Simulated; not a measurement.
Molecule: C3H8BS (charge 0, doublet). It need not be the lowest isomer of its formula. 
Structure (B3LYP-D3(BJ)/def2-TZVP minimum search):
SMILES: [CH2]B(C)SC
```xyz
13

C     -1.9890     1.0266    -0.1437
B     -0.8580     0.0245     0.0051
C     -1.0725    -1.5150     0.2542
S      0.7862     0.7587    -0.1299
C      1.9511    -0.6229     0.0794
H     -1.8317     2.0865    -0.3154
H     -3.0329     0.7345    -0.0859
H     -2.1294    -1.7814     0.3081
H     -0.6187    -2.1184    -0.5384
H     -0.6006    -1.8418     1.1863
H      2.9573    -0.2166     0.0037
H      1.8239    -1.0872     1.0553
H      1.8055    -1.3687    -0.6996
```
Charge 0, spin multiplicity 2.

Atomisation energy built up term by term with the program (kcal/mol; UHF references for open shells; valence terms freeze the core; atomic spin-orbit terms are left out). Basis-set limits of correlation are two-point, X^-3; Hartree-Fock from the larger set.

```csv
term,basis,kcal/mol
Hartree-Fock,cc-pV(Q+d)Z,902.51
CCSD correlation,"CBS(cc-pV(T+d)Z,cc-pV(Q+d)Z)",255.90
(T),"CBS(cc-pV(T+d)Z,cc-pV(Q+d)Z)",16.39
core correlation,cc-pwCVTZ,5.01
scalar relativity (X2C),cc-pVTZ-DK against cc-pVTZ,-0.99
sum: De,,1178.8
```

(T) makes 1.4 % of the CCSD(T) atomisation energy; under 5 % is typical of single-reference molecules.
